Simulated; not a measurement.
The numbers below are computed, except where a source is named.
Neutral seaborgium inside a hard spherical wall (all orbitals vanish at R), configuration held at [Rn] 5f14 6d4 7s2 and not refilled when levels cross. Code: a radial shooting solver on a logarithmic mesh with Libxc functionals. Model: scalar-relativistic Kohn-Sham, LDA (Slater exchange, VWN5 correlation), spin-unpolarised, spherical densities, point nucleus. Eigenvalues in eV, with the zero of energy where the potential of the charges vanishes at infinity; a dash marks a level that is unbound or too diffuse for the functional's potential to be trusted. A positive occupied level is held by the wall or, in an anion where self-interaction has pushed it up, behind a barrier. The pressure on the wall is -dE/dV.

\begin{tabular}{lrrrrrrrrr}
R (bohr) & E (hartree) & kinetic (hartree) & e(6p) & e(5f) & e(7s) & e(6d) & e(7p, empty) & e(7d, empty) & pressure (GPa) \\ \hline
free & -40514.8012 & 51859.600 & -40.519 & -29.717 & -7.099 & -3.866 & -1.259 & - & 0 \\
20 & -40514.8012 & 51859.601 & -40.519 & -29.717 & -7.099 & -3.866 & -1.259 & 0.865 & < 0.0001 \\
15 & -40514.8012 & 51859.601 & -40.519 & -29.717 & -7.099 & -3.866 & -1.253 & 1.358 & < 0.0001 \\
10 & -40514.8009 & 51859.604 & -40.488 & -29.685 & -7.076 & -3.839 & -1.106 & 2.973 & 0.00946 \\
8 & -40514.7974 & 51859.636 & -40.295 & -29.486 & -6.930 & -3.671 & -0.630 & 5.111 & 0.176 \\
7 & -40514.7877 & 51859.712 & -39.943 & -29.121 & -6.648 & -3.362 & 0.065 & 7.318 & 0.811 \\
6 & -40514.7533 & 51859.941 & -39.086 & -28.222 & -5.898 & -2.594 & 1.638 & 11.341 & 3.95 \\
4 & -40514.1349 & 51862.956 & -32.699 & -21.266 & 2.143 & 3.987 & 15.807 & 37.650 & 137 \\
3.5 & -40513.4232 & 51866.068 & -28.663 & -16.701 & 9.350 & 8.929 & 27.538 & 55.834 & 398 \\
2.5 & -40507.1079 & 51892.709 & -7.951 & 6.000 & 58.346 & 37.622 & 98.255 & 150.20 & 5730 \\
2 & -40491.8352 & 51953.132 & 27.370 & 38.869 & 148.84 & 87.026 & 214.22 & 289.58 & 32300 \\
\end{tabular}

Run times: 11 timed runs behind this needed 0.21 to 0.25 s of wall time each (median 0.23 s), on one thread (processor not recorded).
